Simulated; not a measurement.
Consider the ligand exchange at a B–O bond: `COB1C[SiH2]1` + NH₃ → `NB1C[SiH2]1` + CH₃OH.

Gas-phase electronic energies from the program, PBE0-D4/def2-TZVP geometries. CCSD(T)/CBS adds triple-zeta CCSD(T) − MP2 to the extrapolated MP2 energy (def2 sets, frozen cores). This one scheme is used for every species. DFT in def2-TZVPP. B3LYP here is the variant with VWN-RPA as its local correlation; programs differ in this. One conformer a species, not always the lowest.

```tsv
level	ΔE (kJ/mol)	difference from CCSD(T)/CBS
PBE-D4	4.8	-2.7
r2SCAN-D4	6.7	-0.8
PBE0-D4	2.8	-4.7
B3LYP-D4	7.0	-0.5
ωB97X-V	5.6	-1.9
ωB97M-V	5.5	-2.0
B2PLYP	6.6	-0.9
PBE	3.4	-4.1
r2SCAN	6.1	-1.4
PBE0	1.4	-6.1
B3LYP	4.8	-2.7
HF/def2-TZVPP	5.3	-2.2
MP2/def2-TZVPP	7.0	-0.5
SCS-MP2/def2-TZVPP	7.2	-0.3
CCSD/def2-TZVPP	6.4	-1.1
CCSD(T)/def2-TZVPP	7.9	0.4
HF/def2-QZVPP	6.2	-1.3
MP2/def2-QZVPP	7.1	-0.4
SCS-MP2/def2-QZVPP	7.3	-0.2
HF/CBS(def2)	6.3	-1.2
MP2/CBS(def2)	6.6	-0.9
CCSD/CBS(def2)	6.1	-1.4
CCSD(T)/CBS	7.5	0
```

Largest T1 diagnostic among the species: 0.014.

CCSD(T)/CBS has its own doubt, a few kJ/mol and more with outer-core shells, so smaller differences from it don't rank the levels.

Wall times of runs on species here (4 to 12 atoms): PBE-D4/def2-TZVPP single point (4 runs), 1.1 to 3.3 s each on 2 to 4 threads; CCSD(T)/def2-QZVPP single point (2 runs), 10 to 87 s each on 2 threads. They ran on various AMD EPYC, Arm Neoverse and Intel Xeon processors (where recorded). Some hosts were shared, so the times are rough. The program was a development build.
